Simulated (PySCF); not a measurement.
Compound: C₅H₈Se.
SMILES with atom numbers: `[CH:1]1=[CH:2][Se:3][CH2:4][CH2:5][CH2:6]1` (hydrogens: H7 on C1; H8 on C2; H9, H10 on C4; H11, H12 on C5; H13, H14 on C6)

Structure used (GFN2-xTB), in Å, numbered top down from 1:
```
atom  x, y, z in Å
C1     1.3916    0.5064   -0.2766
C2     1.6806   -0.7507    0.0311
Se3    0.4383   -2.1205    0.4325
C4    -1.1771   -1.0720    0.0235
C5    -1.0160    0.3650    0.4832
C6     0.0263    1.1207   -0.3362
H7     2.2085    1.1756   -0.5162
H8     2.7019   -1.1021    0.0710
H9    -1.3444   -1.1293   -1.0537
H10   -2.0005   -1.5680    0.5397
H11   -1.9795    0.8742    0.3946
H12   -0.7250    0.3795    1.5366
H13   -0.2959    1.1721   -1.3820
H14    0.0904    2.1485    0.0303
```

The closed-shell SCF was solved with PySCF and density fitting under several settings on one GFN2-xTB geometry (grid level 2 and gas phase unless stated).

| settings | basis functions | SCF cycles | E (Eh) | HOMO (eV) | LUMO (eV) | dipole (D) |
| --- | --- | --- | --- | --- | --- | --- |
| PBE0/pcSseg-1 | 166 | 12 | -2596.0783 | -5.79 | 0.28 | 1.71 |
| PBE0/def2-SVPD | 205 | 14 | -2595.9404 | -5.80 | 0.05 | 1.79 |
| BHandHLYP/aug-cc-pVDZ | 223 | 11 | -2596.7312 | -6.68 | 0.14 | 1.85 |
| HF/cc-pVDZ, damping 0.3 at the start, DIIS from the seventh cycle | 137 | 12 | -2593.7992 | -7.96 | 4.22 | 1.84 |
| PBE0/3-21G, energy threshold 1e-07 Eh, level shift 0.1 Eh | 83 | 8 | -2583.9368 | -5.50 | 0.90 | 1.63 |
| revPBE/aug-pcSseg-1, grid level 4, energy threshold 1e-11 Eh | 252 | 14 | -2596.3629 | -4.74 | -0.89 | 1.73 |

Question: Estimate the row for these settings: BP86/6-31G*, start guess huckel.

Answer: 
```json
{"settings": "BP86/6-31G*, start guess huckel", "basis functions": "118", "SCF cycles": "18", "E (Eh)": "-2596.8447", "HOMO (eV)": "-4.60", "LUMO (eV)": "-0.40", "dipole (D)": "1.77"}
```

Question: Over all rows, what range does the HOMO–LUMO gap span?

Answer: From 3.85 eV (revPBE/aug-pcSseg-1, grid level 4, energy threshold 1e-11 Eh) to 12.18 eV (HF/cc-pVDZ, damping 0.3 at the start, DIIS from the seventh cycle). The functional of the narrowest has no exact exchange, that of the widest 100 % exact exchange.

Question: And the dipole moment?

Answer: From 1.63 D (PBE0/3-21G, energy threshold 1e-07 Eh, level shift 0.1 Eh) to 1.85 D (BHandHLYP/aug-cc-pVDZ); the largest is 1.13 times the smallest, and the median is 1.77 D.

Question: Compare two rows with the functional PBE0: PBE0/3-21G, energy threshold 1e-07 Eh, level shift 0.1 Eh and PBE0/def2-SVPD. Which energy is lower, and by how much?

Answer: PBE0/def2-SVPD (205 functions) lies 12.0036 Eh or 7532 kcal/mol below PBE0/3-21G, energy threshold 1e-07 Eh, level shift 0.1 Eh (83 functions).

Cycle counts include a coarse-grid stage where the run had one. All basis functions are spherical, in the Pople sets too. At HF/cc-pVDZ the closed-shell solution lies near or past a triplet instability.

One conformer stands for the species.

Wall times with 14 atoms in the input: PBE0/3-21G NMR shielding, 6 s; HF/cc-pVDZ indirect spin-spin coupling, 15 s; PBE0/pcSseg-1 NMR shielding, 16 s; BP86/6-31G* NMR shielding, 26 s; BHandHLYP/aug-cc-pVDZ NMR shielding, 33 s; TDDFT PBE0/def2-SVPD, 34 s; revPBE/aug-pcSseg-1 indirect spin-spin coupling, 83 s. They ran on one thread of Arm Neoverse V2 (where recorded). This isn't a like-for-like benchmark. Some hosts were shared with other jobs, which can slow a run.
